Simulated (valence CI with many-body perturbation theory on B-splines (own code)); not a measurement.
## E1 transitions of Lr72+

Computed by valence CI with perturbative core correlation (CI+MBPT): three valence electrons over a frozen Dirac-Fock core [Ar] 3d10, radial functions for each j: 11 s, 11 p, 10 d, 8 f, 5 g, 2 h, with the one-electron correlation potential Σ1 (screened to all orders), the two-electron term Σ2, the three-electron term Σ3, Breit, model QED; selected single and double excitations, second order for the rest, scaled by the run's own slope (own B-spline code, finite nucleus).

The last digits are not significant, and no measured levels were compared; by estimate large intervals hold to a few tenths of a per cent, small ones and those within an open d or f shell to about a per cent.

Lines 101 to 150 of 576 in falling wavelength, among levels below 2479.1 eV, chosen from the strongest by gf and those to the six lowest levels. Wavelengths and rates use the calculated energies. Electric multipoles are in the length gauge with retardation, E1 and E2 with the static RPA response of the core. Weak lines are less certain than strong ones. Lines between different terms over intervals too small for the method are left out, as are lines whose strength nearly cancels. Where a level lies close to another of its J and parity, the split of strength between their lines is uncertain. The highest levels of a list are the least certain.

Levels are named by their leading jj configuration (3d3/2^4 stands for four electrons in 3d with j = 3/2), which in mixed levels can hold well under half, so a name can repeat and another be missing. Letters in brackets count levels of one name in rising energy.

```
λ vac (nm)                          Upper                          Lower   A (s⁻¹)  S (a.u.)
     3.957     (4s 4d5/2 4f7/2) J=7/2 [b]             (4s 4d5/2^2) J=5/2  6.99e+11  1.71e-01
     3.955     (4s 4d5/2 4f7/2) J=9/2 [b]             (4s 4d5/2^2) J=7/2  1.47e+12  4.48e-01
     3.948     (4s 4d3/2 4f7/2) J=7/2 [a]     (4s 4d3/2 4d5/2) J=5/2 [a]  3.50e+11  8.51e-02
     3.943     (4s 4d3/2 4f7/2) J=9/2 [b]     (4s 4d3/2 4d5/2) J=7/2 [b]  3.71e+11  1.12e-01
     3.942     (4s 4p3/2 4f5/2) J=7/2 [b]     (4s 4p3/2 4d5/2) J=5/2 [a]  1.87e+11  4.52e-02
     3.929     (4s 4p3/2 4f7/2) J=9/2 [b]     (4s 4p3/2 4d5/2) J=7/2 [b]  4.56e+11  1.37e-01
     3.907         (4s 4p3/2 4f7/2) J=3/2     (4s 4p3/2 4d5/2) J=3/2 [a]  2.84e+11  3.34e-02
     3.904     (4s 4d3/2 4f7/2) J=9/2 [a]     (4s 4d3/2 4d5/2) J=7/2 [a]  3.39e+11  9.96e-02
     3.899    (4s 4d5/2 4f7/2) J=11/2 [b]             (4s 4d5/2^2) J=9/2  1.18e+12  4.13e-01
     3.891     (4s 4p3/2 4f7/2) J=5/2 [a]     (4s 4p3/2 4d5/2) J=5/2 [a]  2.13e+11  3.72e-02
     3.876     (4p1/2 4p3/2 4f7/2) J=11/2      (4p1/2 4p3/2 4d5/2) J=9/2  5.17e+11  1.78e-01
     3.863  (4p1/2 4p3/2 4f7/2) J=9/2 [a]  (4p1/2 4p3/2 4d5/2) J=7/2 [a]  6.50e+11  1.85e-01
     3.859        (4s 4d3/2 4f7/2) J=11/2         (4s 4p3/2 4f5/2) J=9/2  3.28e+11  1.11e-01
     3.855  (4p1/2 4p3/2 4f7/2) J=9/2 [b]      (4p1/2 4p3/2 4d5/2) J=9/2  1.46e+11  4.12e-02
     3.832        (4s 4p3/2 4f7/2) J=11/2         (4s 4p3/2 4d5/2) J=9/2  6.39e+11  2.13e-01
     3.818  (4p1/2 4p3/2 4f7/2) J=5/2 [b]  (4p1/2 4p3/2 4d5/2) J=5/2 [a]  2.03e+11  3.35e-02
     3.816  (4p1/2 4p3/2 4f7/2) J=7/2 [a]  (4p1/2 4p3/2 4d5/2) J=7/2 [a]  1.41e+11  3.10e-02
     3.778     (4s 4p3/2 4f7/2) J=9/2 [b]     (4s 4p3/2 4d5/2) J=7/2 [a]  2.29e+11  6.10e-02
     3.759     (4s 4p3/2 4f7/2) J=9/2 [a]         (4s 4p3/2 4d5/2) J=9/2  2.01e+11  5.27e-02
     3.521        (4s 4d5/2 4f5/2) J=11/2     (4s 4p3/2 4f7/2) J=9/2 [a]  2.26e+11  5.86e-02
     3.516     (4s 4p1/2 4d5/2) J=5/2 [a]     (4s 4p1/2 4p3/2) J=3/2 [b]  1.57e+10  2.02e-03
     3.478     (4s 4d3/2 4d5/2) J=7/2 [b]     (4s 4p3/2 4d3/2) J=5/2 [b]  1.81e+11  3.01e-02
     3.478     (4s 4d5/2 4f7/2) J=5/2 [a]     (4s 4p3/2 4f7/2) J=5/2 [b]  4.09e+11  5.09e-02
     3.465     (4s 4p3/2 4d5/2) J=3/2 [a]             (4s 4p3/2^2) J=3/2  5.33e+11  4.38e-02
     3.461             (4s 4d5/2^2) J=5/2     (4s 4p3/2 4d5/2) J=3/2 [b]  5.79e+11  7.10e-02
     3.455     (4s 4d5/2 4f7/2) J=7/2 [a]     (4s 4p3/2 4f7/2) J=7/2 [b]  4.71e+11  7.66e-02
     3.451    (4s 4d5/2 4f7/2) J=11/2 [a]     (4s 4p3/2 4f7/2) J=9/2 [b]  9.44e+11  2.30e-01
     3.426  (4p1/2 4d3/2 4d5/2) J=7/2 [a]      (4p1/2 4p3/2 4d3/2) J=7/2  2.68e+11  4.25e-02
     3.424     (4s 4d5/2 4f5/2) J=9/2 [b]     (4s 4p3/2 4f5/2) J=7/2 [b]  1.30e+12  2.58e-01
     3.410          (4p1/2 4d5/2^2) J=3/2      (4p1/2 4p3/2 4d5/2) J=1/2  7.41e+11  5.80e-02
     3.405     (4s 4d3/2 4d5/2) J=5/2 [b]     (4s 4p3/2 4d3/2) J=5/2 [b]  4.11e+11  4.80e-02
     3.405             (4s 4d5/2^2) J=9/2     (4s 4p3/2 4d5/2) J=7/2 [b]  9.01e+11  1.76e-01
     3.405             (4s 4d5/2^2) J=3/2     (4s 4p3/2 4d5/2) J=5/2 [b]  3.83e+11  2.99e-02
     3.403      (4p1/2 4d3/2 4d5/2) J=9/2      (4p1/2 4p3/2 4d3/2) J=7/2  2.10e+11  4.09e-02
     3.398             (4s 4d5/2^2) J=7/2     (4s 4p3/2 4d5/2) J=5/2 [b]  2.39e+12  3.71e-01
     3.397     (4s 4d5/2 4f5/2) J=5/2 [b]     (4s 4p3/2 4f5/2) J=3/2 [b]  5.65e+11  6.56e-02
     3.397          (4p1/2 4d5/2^2) J=5/2  (4p1/2 4p3/2 4d5/2) J=3/2 [b]  7.61e+11  8.84e-02
     3.385  (4p1/2 4d3/2 4d5/2) J=5/2 [b]  (4p1/2 4p3/2 4d3/2) J=5/2 [b]  2.97e+11  3.41e-02
     3.383    (4s 4d5/2 4f7/2) J=11/2 [b]     (4s 4p3/2 4f7/2) J=9/2 [b]  2.23e+11  5.10e-02
     3.382     (4s 4d3/2 4d5/2) J=7/2 [a]         (4s 4p3/2 4d3/2) J=7/2  2.32e+11  3.54e-02
     3.381          (4p1/2 4d5/2^2) J=7/2  (4p1/2 4p3/2 4d5/2) J=5/2 [b]  2.31e+12  3.53e-01
     3.374  (4p1/2 4d3/2 4f5/2) J=3/2 [a]          (4p1/2 4d3/2^2) J=3/2  3.21e+11  2.44e-02
     3.374          (4p1/2 4d5/2^2) J=9/2  (4p1/2 4p3/2 4d5/2) J=7/2 [b]  2.00e+12  3.79e-01
     3.372     (4s 4d5/2 4f5/2) J=7/2 [b]     (4s 4p3/2 4f5/2) J=5/2 [b]  1.14e+12  1.73e-01
     3.369     (4s 4d5/2 4f5/2) J=3/2 [b]     (4s 4p3/2 4f5/2) J=3/2 [b]  4.89e+11  3.69e-02
     3.361     (4s 4d5/2 4f5/2) J=9/2 [b]     (4s 4p3/2 4f7/2) J=7/2 [a]  8.10e+11  1.52e-01
     3.359             (4s 4d5/2^2) J=3/2     (4s 4p3/2 4d5/2) J=3/2 [b]  7.01e+11  5.25e-02
     3.357     (4s 4d5/2 4f7/2) J=9/2 [a]     (4s 4p3/2 4f5/2) J=7/2 [b]  3.06e+11  5.72e-02
     3.350     (4s 4d5/2 4f7/2) J=7/2 [b]     (4s 4p3/2 4f7/2) J=7/2 [b]  4.26e+11  6.33e-02
     3.347  (4p1/2 4p3/2 4d5/2) J=3/2 [a]          (4p1/2 4p3/2^2) J=3/2  7.31e+11  5.41e-02
```

Run time: the run behind this took 72 s on one thread of Intel Xeon 6975P-C (Granite Rapids). The host was shared, so the time is rough.
